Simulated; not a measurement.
Removal energies from neutral berkelium, [Rn] 5f9 7s2, by Delta-SCF beside the eigenvalue of the level emptied. All-electron calculation, scalar-relativistic Kohn-Sham, PBEsol, spin-polarised, spherical densities, finite nucleus; Fermi nuclear charge, rms radius of each element as measured or else 0.836 A^(1/3) + 0.57 fm. Program: a radial shooting solver on a logarithmic mesh with Libxc functionals. Open shells are filled with parallel spins first.

| removed from | final configuration | Delta-SCF (eV) | -eigenvalue (eV) |
|---|---|---|---|
| 7s | [Rn] 5f9 7s1 | 6.124 | 3.825 |
| 5f | [Rn] 5f8 7s2 | 7.568 | 2.051 |
| 6p | [Hg] 5f9 6p5 7s2 | 27.332 | 22.718 |
| 6s | [Xe] 4f14 5d10 5f9 6s1 6p6 7s2 | 58.032 | 52.816 |

Time and hardware: 5 timed runs behind this needed 0.35 to 3.7 s of wall time each (median 0.39 s), on one thread (processor not recorded).
